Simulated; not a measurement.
Species: Rb2+. Configuration: [Ar] 3d10 4s2 4p4.75 4d0.25 (fractional occupations, a model configuration).

All-electron calculation, scalar-relativistic Kohn-Sham, TASK exchange with Perdew-Wang LDA correlation, spin-polarised, spherical densities, finite nucleus; open shells are filled with parallel spins first (spin-orbit coupling, left out, can overturn this in heavy ions); meta-GGA in the generalised Kohn-Sham scheme; Fermi nuclear charge, rms radius 4.2036 fm. Program: a radial shooting solver on a logarithmic mesh with Libxc functionals.

Energy parts (eV):
part                       energy
total                  -81076.835
kinetic                 83016.950
electron-nucleus      -194698.032
Hartree                 33315.609
exchange-correlation    -2711.362

Orbitals (lengths in bohr, moments of r in powers of bohr):
orbital  occ.  eigenvalue (eV)       <r^4>
1s up       1        -15094.27  0.00001243
1s down     1        -15094.09  0.00001243
2s up       1        -2048.342    0.002420
2s down     1        -2048.228    0.002420
2p up       3        -1817.417    0.001746
2p down     3        -1817.224    0.001746
3s up       1        -327.5029      0.1425
3s down     1        -327.3437      0.1422
3p up       3        -252.6249      0.1665
3p down     3        -252.4208      0.1658
3d up       5        -128.1382      0.2386
3d down     5        -127.8303      0.2348
4s up       1         -53.8857       8.259
4s down     1         -52.1082       8.389
4p up       3         -36.1967       14.14
4p down  1.75         -34.2851       14.48
4d up    0.25         -12.0275       88.01

The highest occupied level is 4d up at -12.028 eV. The spin density at the nucleus is -0.4856 e/bohr^3 (1s -0.6522, 2s 0.0821, 3s 0.2149, 4s -0.1305). The electron density at the nucleus is 5.582e+04 e/bohr^3 (large components only). Summed over all electrons, <r^2> = 26.71 bohr^2, which gives a Langevin (diamagnetic) susceptibility term of -21.2 x 10^-6 cm^3/mol.

Run on one thread of a shared host, so times are rough (Arm Neoverse N1): 0.29 s of CPU time, 0.29 s wall, 18 iterations on 2198 mesh points.

Empty levels of this run are not shown, since the potential may be unsettled where no density lies.
